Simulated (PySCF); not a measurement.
A PySCF script (with the pyscf-properties extension) for the NMR shieldings of SMILES [O+]1(COC)CCC[NH][GaH2-]1, C5H14GaNO2, on a GFN2-xTB geometry:

```python
import basis_set_exchange as bse
import numpy as np
from pyscf import gto, dft
from pyscf.prop import nmr

atoms = """
C    -3.395551   -0.561984   -0.260427
O    -1.999159   -0.380854   -0.346896
C    -1.454344    0.491858    0.587241
O    -0.135334    0.600588    0.172290
C     0.798898    1.096943    1.119604
C     2.182649    1.097682    0.479176
C     2.591953   -0.319069    0.015082
N     1.901665   -0.752158   -1.182206
Ga    0.137587   -1.278368   -1.064224
H    -3.920239    0.386176   -0.423572
H    -3.654044   -1.268394   -1.045524
H    -3.678734   -0.972819    0.714440
H    -1.523984    0.085167    1.616077
H    -1.967736    1.476874    0.559625
H     0.502162    2.115769    1.415888
H     0.794432    0.454024    2.011013
H     2.174286    1.763481   -0.385429
H     2.895772    1.477988    1.213064
H     3.679769   -0.336973   -0.130482
H     2.349059   -1.019809    0.824467
H     2.368324   -0.416378   -2.015147
H    -0.585313   -1.425471   -2.415459
H    -0.066871   -2.287288    0.097351
"""
names = dict.fromkeys(["C", "O", "N", "Ga", "H"], "pcSseg-1")
basis = {el: gto.basis.parse(bse.get_basis(n, elements=[el], fmt="nwchem")) for el, n in names.items()}
mol = gto.M(atom=atoms, basis=basis, charge=0, verbose=0)
mf = dft.RKS(mol, xc="PBE0")
mf.grids.level = 2
mf.grids.alignment = dft.numint.BLKSIZE   # the property module wants whole blocks of grid points
mf.conv_tol = 1e-9
mf.kernel()

calc = nmr.RKS(mf)   # GIAO
C = mf.mo_coeff
Co = C[:, mf.mo_occ > 0]
resp = mf.gen_response(singlet=True, hermi=2)
def vind(x):   # induced exchange potential for any number of trial vectors
    d = np.einsum("pi,xij,qj->xpq", C, 2 * x.reshape(-1, C.shape[1], Co.shape[1]), Co, optimize=True)
    return np.einsum("xpq,pi,qj->xij", resp(d - d.transpose(0, 2, 1)), C, Co, optimize=True).ravel()
mo1, _ = nmr.rhf.solve_mo1(calc, with_cphf=vind)
sigma = calc.kernel(mo1)
for i, s in enumerate(sigma):   # ppm
    w = np.linalg.eigvalsh((s + s.T) / 2)
    print("%2d %-2s iso %8.1f  s11 %8.1f  s22 %8.1f  s33 %8.1f" % (i, mol.atom_pure_symbol(i), w.mean(), *w))
```

Q: What are the results?

A: 
```
 0 C  iso    132.4  s11    100.5  s22    110.7  s33    186.1
 1 O  iso    285.2  s11    210.0  s22    304.3  s33    341.2
 2 C  iso     87.1  s11     64.3  s22     75.7  s33    121.4
 3 O  iso    271.7  s11    202.8  s22    301.1  s33    311.2
 4 C  iso    109.5  s11     76.3  s22    100.8  s33    151.5
 5 C  iso    147.0  s11    125.6  s22    153.0  s33    162.6
 6 C  iso    132.4  s11    110.9  s22    135.6  s33    150.6
 7 N  iso    200.0  s11    161.3  s22    213.0  s33    225.6
 8 Ga iso   1464.1  s11   1369.0  s22   1457.7  s33   1565.7
 9 H  iso     28.4  s11     24.1  s22     25.8  s33     35.3
10 H  iso     27.6  s11     23.3  s22     25.5  s33     34.1
11 H  iso     28.5  s11     24.2  s22     25.9  s33     35.3
12 H  iso     27.3  s11     24.1  s22     27.3  s33     30.5
13 H  iso     27.1  s11     23.2  s22     26.8  s33     31.3
14 H  iso     27.4  s11     21.9  s22     27.1  s33     33.3
15 H  iso     27.7  s11     23.8  s22     26.5  s33     32.7
16 H  iso     29.9  s11     27.4  s22     28.0  s33     34.2
17 H  iso     30.3  s11     26.2  s22     27.7  s33     37.0
18 H  iso     28.1  s11     21.9  s22     27.4  s33     34.8
19 H  iso     28.3  s11     24.8  s22     27.9  s33     32.3
20 H  iso     30.2  s11     22.9  s22     29.0  s33     38.8
21 H  iso     27.3  s11     20.2  s22     23.3  s33     38.4
22 H  iso     27.2  s11     21.1  s22     23.9  s33     36.6
```

These numbers come from an equivalent density-fitted implementation of the same equations, which agrees with the script to about 0.01 ppm for H and up to a few tenths of a ppm for heavy atoms, so last digits may differ.

Relativistic effects, spin–orbit coupling among them, are left out; they matter for Ga and for the light atoms bonded to it.

Size and cost of the density-fitted run: 247 basis functions, 120 s wall time on 1 thread of an Arm Neoverse N1, shared host; peak memory 1.2 GiB.
